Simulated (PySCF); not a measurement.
Orbital gap (eV) of eight silicon and germanium compounds: PBE beside HF, computed with PySCF for isolated molecules in the bases named; differences from unrounded values. The eight are the first of their class met in an unordered collection, after screening for sound electronic states; none was chosen by its value. Each molecule has one DFT geometry for both levels.

```json
[
 {"molecule": "C3H7NSi, SMILES N#CCC[SiH3]", "basis": "def2-TZVP", "HF": "14.96", "PBE": "…", "difference": "…"},
 {"molecule": "F₂H₆Si₃, SMILES F[Si](F)([SiH3])[SiH3]", "basis": "def2-TZVP", "HF": "12.79", "PBE": "4.97", "difference": "-7.82"},
 {"molecule": "Si(CF3)(H)2(Me) (C2H5F3Si), SMILES C[SiH2]C(F)(F)F", "basis": "def2-TZVP", "HF": "16.04", "PBE": "…", "difference": "…"},
 {"molecule": "C4H5ClSi, SMILES C#C[SiH2]C(=C)Cl", "basis": "def2-TZVP", "HF": "12.95", "PBE": "…", "difference": "…"},
 {"molecule": "C₄H₉ClSi, SMILES [C@@H]1(C[SiH3])C[C@@H]1Cl", "basis": "def2-TZVP", "HF": "13.96", "PBE": "5.94", "difference": "-8.02"},
 {"molecule": "Si(F)(Cl)(Me)2 (C₂H₆ClFSi), SMILES C[Si](C)(F)Cl", "basis": "def2-TZVP", "HF": "15.37", "PBE": "7.45", "difference": "-7.92"},
 {"molecule": "Ge(H)2(Cl)(vinyl) (C₂H₅ClGe), SMILES C=[CH][GeH2][Cl]", "basis": "def2-TZVP", "HF": "13.71", "PBE": "5.39", "difference": "-8.32"},
 {"molecule": "Si(Cl)2(Me)(NH2) (CH5Cl2NSi), SMILES Cl[Si](N)(C)Cl", "basis": "def2-TZVP", "HF": "14.82", "PBE": "6.25", "difference": "-8.57"}
]
```

Problem. Fill in the missing entries. (An estimate is asked for; the answer gives what the named calculation found.)

Solution. 
- Si(CF3)(H)2(Me) (C2H5F3Si), SMILES C[SiH2]C(F)(F)F, PBE: 7.28
- Si(CF3)(H)2(Me) (C2H5F3Si), SMILES C[SiH2]C(F)(F)F, difference: -8.75
- C3H7NSi, SMILES N#CCC[SiH3], PBE: 6.91
- C3H7NSi, SMILES N#CCC[SiH3], difference: -8.05
- C4H5ClSi, SMILES C#C[SiH2]C(=C)Cl, PBE: 4.65
- C4H5ClSi, SMILES C#C[SiH2]C(=C)Cl, difference: -8.30

PBE lies below HF in 8 and above it in 0 of the eight; the mean signed difference is -8.22 and the largest -8.75 eV.
